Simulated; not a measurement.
A made-up structure of C2H2SSi, singlet:

```
6
angstrom
C -0.5095 0.9880 -0.1946
Si -0.7496 -0.2276 1.0726
C 0.5658 -1.2786 0.3630
S 1.6144 -2.3198 -0.0386
H 0.2034 0.9517 -1.0103
H -1.4047 -0.3871 2.3223
```

It is relaxed with PBE-D4/def2-SVP and then PBE0-D4/def2-TZVP. Atoms count as bonded within 1.22 times the sum of their covalent radii (H–H: 0.88 Å). The end point is not checked to be a true minimum.

Problem. Does its bonding change? (A judgement: the text doesn't fix the answer.)

Solution. Computed: Yes. Formed: C1–C3; broken: Si2–C3.

Where it ends: The first stage lowers the energy by 0.50 eV in 8 steps. It ends as C₂H₂SSi ([SiH][CH][C][S]):
```json
{"atom": "C1", "x (Å)": "-0.0604", "y (Å)": "-0.1516", "z (Å)": "0.2100"}
{"atom": "Si2", "x (Å)": "-0.9052", "y (Å)": "-0.5692", "z (Å)": "1.8247"}
{"atom": "C3", "x (Å)": "0.8480", "y (Å)": "-0.9803", "z (Å)": "-0.2428"}
{"atom": "S4", "x (Å)": "1.9025", "y (Å)": "-2.0107", "z (Å)": "-0.6999"}
{"atom": "H5", "x (Å)": "-0.2979", "y (Å)": "0.7453", "z (Å)": "-0.3545"}
{"atom": "H6", "x (Å)": "-1.7672", "y (Å)": "0.6930", "z (Å)": "1.7769"}
```

Labels in which every atom is bracketed show which atoms are joined, not bond orders.

For scale, one of the runs: PBE0-D4/def2-TZVP relaxation, 148 basis functions, launched by `dft run in.yaml --threads 2 --pin off --events-out ev --progress --plain --max-ram 4352MiB`. The run took about 84 s on 2 CPU threads of an Arm Neoverse V1 (shared host).
